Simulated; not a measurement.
Species: C3H9GeI, net charge 0, singlet state. 
Geometry from a B3LYP-D3(BJ)/def2-TZVP optimisation:
```
Ge
C 1 1.9603
H 2 1.0889 1 110.13
H 2 1.0889 3 108.91 1 -120.87
H 2 1.0917 3 109.05 4 -118.90
C 1 1.9603 2 112.10 3 56.38
H 6 1.0889 1 110.13 2 -176.52
H 6 1.0889 7 108.91 1 -120.87
H 6 1.0917 7 109.05 8 -118.90
C 1 1.9603 2 112.10 3 -176.52
H 10 1.0889 1 110.13 2 176.52
H 10 1.0889 11 108.91 1 120.87
H 10 1.0917 11 109.05 12 118.90
I 1 2.5704 2 106.69 3 -60.07
```
Charge 0, spin multiplicity 1.

Dipole moments at this geometry, in debye (magnitudes).

```tsv
level	program	dipole (D)
SVWN5/def2-TZVPD	unnamed code	2.96
PBE/def2-TZVPD	unnamed code	2.90
BLYP/def2-TZVPD	unnamed code	2.89
B3LYP/def2-TZVPD	unnamed code	2.96
PBE0/def2-TZVPD	unnamed code	(withheld)
r2SCANh/def2-TZVPD	unnamed code	3.01
r2SCAN0/def2-TZVPD	unnamed code	3.04
HSE06/def2-TZVPD	unnamed code	2.99
CAM-B3LYP/def2-TZVPD	unnamed code	3.01
LC-wPBE/def2-TZVPD	unnamed code	3.04
wB97M-V/def2-TZVPD	unnamed code	3.01
wB97X-V/def2-TZVPD	unnamed code	3.03
CCSD(T)/def2-SVPD	unnamed code	(withheld)
```

**Question.** Complete the blanks.

**Answer.** 
- PBE0/def2-TZVPD, dipole (D): 2.99
- CCSD(T)/def2-SVPD, dipole (D): 2.82
